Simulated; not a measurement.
Consider the redistribution: `OC(F)[SiH](F)F` + `CN([SiH2]O)[SiH](O)F` → `CN([SiH2]O)[SiH](F)F` + `O[C@@H](F)[Si@H](O)F`.

Program: an electronic-structure code. Geometries: PBE0-D4/def2-TZVP. ΔE: electronic, gas phase. CBS: MP2 limit from def2 TZ/QZ plus the TZ coupled-cluster correction, frozen cores. Functionals use def2-TZVPP. B3LYP here is the variant with VWN-RPA as its local correlation; programs differ in this. One conformer a species, not always the lowest.

```csv
level,ΔE (eV)
PBE-D4,-0.11
PBE0-D4,-0.09
B3LYP-D4,-0.08
PBE0,-0.10
CCSD/def2-TZVPP,-0.08
CCSD(T)/def2-TZVPP,-0.09
HF/def2-QZVPP,-0.07
MP2/def2-QZVPP,-0.09
```

Question: What does CCSD(T)/CBS give? (An estimate is asked.)

Answer: Computed: -0.09 eV. The listed levels differ from it by -0.02, 0.00, 0.01, -0.01, 0.01, 0.00, 0.02, 0.00 eV.

Largest T1 diagnostic among the species: 0.012.

CCSD(T)/CBS has its own doubt, a few kJ/mol and more with outer-core shells, so smaller differences from it don't rank the levels.

Wall-clock times of runs on species here: CCSD(T)/def2-TZVPP single point (4 runs), 14 s to 4.2 min each. They ran on 2 to 4 threads of AMD EPYC 7R13 or Arm Neoverse V1, plus one NVIDIA H100 GPU for 2 of the runs. Shared hosts and GPUs; development build.
